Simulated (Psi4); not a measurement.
Here is a job for Psi4.
```
memory 2 GB

molecule {
0 2
F     0.00000000    0.00000000    0.00000000
}

set {
  basis aug-cc-pvdz
  reference uks
}

energy('b3lyp')
print_variables()
```

What does this run give for the <S^2>, dipole moment, total energy, number of basis functions?


| Quantity | Value |
|---|---|
| <S^2> | 0.752 |
| dipole moment | 0.00 D |
| total energy | -99.739518 Ha |
| number of basis functions | 23 |

These values belong to the state on which the SCF converged, which isn't shown to be the lowest.
